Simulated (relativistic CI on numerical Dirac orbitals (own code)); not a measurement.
Electric-dipole transitions in Rg44+

Computed by Dirac-Coulomb-Breit CI, separate exchange-only KLI orbitals for each configuration, model QED, unscaled Slater integrals (own radial code, finite nucleus).

Configurations in the expansion (outside the closed core [Kr] 4d10): 4f14.5s2.5p5, 4f14.5s2.5p4.5d, 4f14.5s.5p6, 4f14.5s2.5p4.5f, 4f14.5s.5p5.5d, 4f14.5s2.5p4.5g, 4f14.5s.5p5.5f, 4f14.5s2.5p3.5d.5f, 4f14.5s.5p5.5g, 4f14.5s2.5p4.6s, 4f13.5s2.5p6, 4f14.5s.5p4.5d2, 4f14.5p6.5d, 4f14.5s2.5p4.6p, 4f14.5p6.5f, 4f14.5s2.5p3.5f.6s, 4f14.5s.5p4.5d.6s, 4f14.5p6.6s, 4f14.5s2.5p4.6d, 4f14.5s.5p5.6s, 4f13.5s2.5p5.5d, 4f14.5s2.5p3.5f.5g, 4f14.5s.5p4.5d.5g, 4f14.5p6.5g, 4f14.5p5.5d2, 4f14.5p4.5d3, 4f14.5p4.5d2.5f, 4f14.5p4.5d2.5g, 4f14.5s2.5p3.5d.6s, 4f14.5s2.5p2.5d2.6s, 4f14.5s2.5p2.5d.5f.6s, 4f14.5s.5p3.5d2.6s, 4f14.5s2.5p2.5d.5g.6s, 4f14.5s.5p3.5d.5f.6s, 4f14.5s2.5p3.6s2, 4f14.5s2.5p2.5d.6s2, 4f14.5s2.5p2.5f.6s2, 4f14.5s.5p3.5d.6s2, 4f14.5s2.5p2.5g.6s2, 4f14.5s.5p3.5f.6s2. Double excitations out of closed p, d and f shells are left out; levels of such configurations are missing from the list, as are those of other unlisted configurations, and high levels can miss mixing partners. These lack a partner that the ground configuration has and come out too high: 4f14.5s2.5p4.6s, 4f13.5s2.5p6, 4f14.5s2.5p4.6p, 4f14.5s2.5p4.6d, 4f13.5s2.5p5.5d.

```
λ vac (Å)                          Lower                             Upper   A (s⁻¹)  log gf  S velocity/length
   24.130       4f14.5s2.5p5 2P°_3/2 [1]       4f14.5s2.5p4.6s 2P_3/2 [43]  7.82e+12    0.44               0.98
   28.999   4f14.5s2.5p4.5f 2G°_9/2 [23]   4f14.5s2.5p3.5d.5f 2H_9/2 [379]  6.18e+12    0.89               0.86
   29.339       4f14.5s2.5p5 2P°_3/2 [1]       4f14.5s2.5p4.5d 2P_3/2 [26]  7.98e+12    0.61               0.85
   29.358       4f14.5s2.5p5 2P°_3/2 [1]       4f14.5s2.5p4.5d 2S_1/2 [25]  1.14e+13    0.47               0.87
   29.377  4f14.5s2.5p4.5f 4G°_11/2 [29]  4f14.5s2.5p3.5d.5f 4G_11/2 [398]  5.40e+12    0.92               0.88
   29.382       4f14.5s2.5p5 2P°_3/2 [1]       4f14.5s2.5p4.5d 2D_5/2 [24]  8.25e+12    0.81               0.88
   29.385   4f14.5s2.5p4.5f 2G°_9/2 [28]   4f14.5s2.5p3.5d.5f 2G_9/2 [391]  7.00e+12    0.96               0.88
   29.453   4f14.5s2.5p4.5f 2F°_5/2 [19]   4f14.5s2.5p3.5d.5f 4G_7/2 [343]  6.34e+12    0.82               0.86
   29.454   4f14.5s2.5p4.5f 2G°_9/2 [28]  4f14.5s2.5p3.5d.5f 4H_11/2 [387]  5.28e+12    0.92               0.86
   29.513   4f14.5s2.5p4.5f 2G°_9/2 [23]  4f14.5s2.5p3.5d.5f 2H_11/2 [356]  6.67e+12    1.02               0.86
   29.516  4f14.5s2.5p4.5f 4G°_11/2 [29]  4f14.5s2.5p3.5d.5f 4H_13/2 [389]  7.16e+12    1.12               0.85
   29.517   4f14.5s2.5p4.5f 4F°_7/2 [21]   4f14.5s2.5p3.5d.5f 2H_9/2 [350]  7.72e+12    1.00               0.86
   32.817     4f14.5s2.5p4.5d 4F_9/2 [8]       4f14.5s.5p5.5d 2F°_7/2 [67]  3.70e+12    0.68               1.04
   32.936     4f14.5s2.5p4.5d 2F_7/2 [5]       4f14.5s.5p5.5d 2F°_5/2 [50]  4.31e+12    0.62               1.05
   33.477    4f14.5s2.5p4.5d 2D_5/2 [10]       4f14.5s.5p5.5d 2D°_5/2 [70]  4.01e+12    0.61               1.07
   33.905     4f14.5s2.5p4.5d 4D_5/2 [3]       4f14.5s.5p5.5d 4D°_5/2 [47]  2.26e+12    0.37               1.04
   33.981     4f14.5s2.5p4.5d 2F_7/2 [5]       4f14.5s.5p5.5d 4F°_7/2 [48]  2.69e+12    0.57               1.08
   34.411     4f14.5s2.5p4.5d 4F_9/2 [8]       4f14.5s.5p5.5d 4F°_9/2 [52]  2.47e+12    0.64               1.10
   48.632    4f14.5s2.5p4.5d 2G_7/2 [18]     4f14.5s2.5p4.5f 2H°_9/2 [152]  1.59e+12    0.75               1.14
   48.836     4f14.5s2.5p4.5d 2F_7/2 [5]      4f14.5s2.5p4.5f 2G°_9/2 [23]  1.61e+12    0.76               1.13
   48.914     4f14.5s2.5p4.5d 4D_5/2 [3]      4f14.5s2.5p4.5f 4F°_7/2 [21]  1.10e+12    0.50               1.09
   54.112   4f14.5s2.5p4.5f 2G°_9/2 [23]  4f14.5s2.5p3.5d.5f 4G_11/2 [135]  1.67e+12    0.94               0.77
   54.273   4f14.5s2.5p4.5f 2F°_7/2 [31]   4f14.5s2.5p3.5d.5f 2G_9/2 [149]  1.89e+12    0.92               0.71
   55.061   4f14.5s2.5p4.5f 4F°_7/2 [21]   4f14.5s2.5p3.5d.5f 4F_9/2 [130]  1.44e+12    0.82               0.78
   55.117     4f14.5s2.5p4.5d 4F_9/2 [8]     4f14.5s2.5p4.5f 4G°_11/2 [29]  1.27e+12    0.84               1.12
   55.144     4f14.5s2.5p4.5d 2F_7/2 [7]      4f14.5s2.5p4.5f 2G°_9/2 [28]  1.07e+12    0.69               1.10
   55.281  4f14.5s2.5p4.5f 4G°_11/2 [29]  4f14.5s2.5p3.5d.5f 4H_13/2 [139]  2.07e+12    1.12               0.77
   55.470      4f14.5s2.5p5 2P°_1/2 [13]       4f14.5s2.5p4.5d 2D_3/2 [40]  2.31e+12    0.63               0.80
   55.827       4f14.5s2.5p5 2P°_3/2 [1]       4f14.5s2.5p4.5d 2D_5/2 [12]  2.08e+12    0.77               0.82
   56.789       4f14.5s2.5p5 2P°_3/2 [1]       4f14.5s2.5p4.5d 2P_3/2 [11]  1.46e+12    0.45               0.74
```

Terms are leading LS components. Brackets give the number of a level in order of energy, since labels repeat. The list gives strong lines, with weight on those to low levels, among the lowest 400 of 8548 levels, so that lines to higher ones, which can be the strongest, are missing. Levels whose partners in the same complex of configurations lie outside the list can be far off, and so can their lines. Rates are taken at the computed energies, electric ones in the length gauge. A velocity-to-length ratio far from 1 marks an uncertain rate.

At this charge energies of transitions that change n are usually good to better than 1 %, and those within a shell (Δn = 0) to a few per cent.

Problem. From the table, what is the radiative lifetime of 4f14.5s2.5p4.6s 2P_3/2?

Solution. The listed rates from this level add up to about 7.82e+12 s⁻¹, 100 % of its decay; with all channels τ = 1.28e-13 s.

LS names give the leading component of a level, which can be under half, so a name can repeat, a term be missing and a line seem to break the LS rules.

Cost: the run behind this needed 12 s of wall time on one thread of Intel Xeon Platinum 8375C (Ice Lake). The host was shared with other jobs, which can slow a run.
